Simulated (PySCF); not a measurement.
Intended: H2F2SSi (SMILES F[SiH](F)S), singlet, at a GFN2-xTB geometry, HF/6-31G, TDA run with PySCF.

The PySCF input:
```python
from pyscf import gto, scf, tdscf

mol = gto.M(
    atom='''
Si   -0.43294657    0.19464555    0.35920645
F    -1.56097505   -0.68912823   -0.32481742
F    -0.49406170    1.57197833   -0.44174029
S     1.45055031   -0.72034231    0.01238124
H    -0.78645530    0.43973871    1.72912091
H     2.13423290    0.41504970   -0.05709177
''',
    basis='6-31g',
    verbose=3,
)

mf = scf.RHF(mol)
mf.kernel()
td = mf.TDA()
td.nstate = 5
td.kernel()
td.analyze()
```

It wrote (shortened):

```
converged SCF energy = -886.449947599221
<class 'pyscf.tdscf.rhf.TDA'> does not have attributes  nstate
Excitation energies (eV)
[7.72725751 8.1064019  9.65417366]

** Singlet excitation energies and oscillator strengths **
Excited State   1:      7.72726 eV    160.45 nm  f=0.0055
Excited State   2:      8.10640 eV    152.95 nm  f=0.0363
Excited State   3:      9.65417 eV    128.43 nm  f=0.0454
```

Problem. What went wrong, and how is it mended?

Solution. td.nstate is no attribute, so the default of three states ran. The run ends without an error and gives excitation energies of 7.73, 8.11, 9.65 eV, where the correct input gives 7.73, 8.11, 9.65, 9.81, 10.40 eV. Mend: td.nstates.
```diff
 td = mf.TDA()
-td.nstate = 5
+td.nstates = 5
 td.kernel()
```
